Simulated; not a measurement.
Problem. Coulomb parameter of the 5f shell of the berkelium ion Bk+ in the model configuration [Rn] 5f7 7s1 7p2, as a second difference U = [E(n + 1) + E(n - 1) - 2 E(n)] / (1)^2 with all orbitals relaxed. "Bare": the charge of the atom changes with n. "Screened": the 7p shell takes up the change at fixed total charge, which measures U(5f,5f) + U(7p,7p) - 2 U(5f,7p). Method: scalar-relativistic Kohn-Sham, PBEsol, spin-unpolarised, spherical densities, finite nucleus; Fermi nuclear charge, rms radius 5.82 fm (estimated from 0.836 A^(1/3) + 0.57 fm); computed with a radial shooting solver on a logarithmic mesh with Libxc functionals. Estimate both.

Solution. U(bare) = 13.562 eV, U(screened by 7p) = 6.272 eV, against the Slater integral F0(5f,5f) = 22.025 eV with frozen orbitals.

Cost: 5 timed runs behind this needed 0.14 to 0.16 s of wall time each (median 0.15 s), on one thread (processor not recorded).
